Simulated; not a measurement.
Q: These are the eigenvalues of the occupied orbitals of an atom or ion with whole-number occupations (hartree). All-electron calculation, Dirac Kohn-Sham, LDA (Slater exchange, Perdew-Zunger correlation), spin-unpolarised, spherical densities, point nucleus. Program: a radial shooting solver on a logarithmic mesh with Libxc functionals.

| orbital | eigenvalue |
|---|---|
| 1s1/2 | -3718.124 |
| 2s1/2 | -680.7472 |
| 2p1/2 | -655.3143 |
| 2p3/2 | -548.4753 |
| 3s1/2 | -168.9809 |
| 3p1/2 | -157.4443 |
| 3p3/2 | -133.2047 |
| 3d3/2 | -114.5456 |
| 3d5/2 | -109.4928 |
| 4s1/2 | -41.95730 |
| 4p1/2 | -36.85962 |
| 4p3/2 | -30.71724 |
| 4d3/2 | -22.48688 |
| 4d5/2 | -21.34428 |
| 4f5/2 | -10.57243 |
| 4f7/2 | -10.29213 |
| 5s1/2 | -9.58132 |
| 5p1/2 | -7.70394 |
| 5p3/2 | -6.37462 |
| 5d3/2 | -3.66587 |
| 5d5/2 | -3.48013 |
| 6s1/2 | -2.41090 |
| 6p1/2 | -1.89563 |
| 6p3/2 | -1.67520 |

Which element is it, and in what charge state? The configuration may be excited. Open shells, if any, fill j = l - 1/2 first.

A: Z = 87, francium, charge +4: Fr4+ in [Hg] 6p3. The list shows which subshells hold electrons but not how many an open one holds; the 1s level, -3718.1 hartree, gives Z - s = 86.2 by -(Z - s)^2/2, which with screening and relativity narrows Z to a few neighbours, and the depths of the outer levels then fix element, charge and occupations together.

Run time: the calculation behind this took 0.24 s of wall time on one thread (processor not recorded).
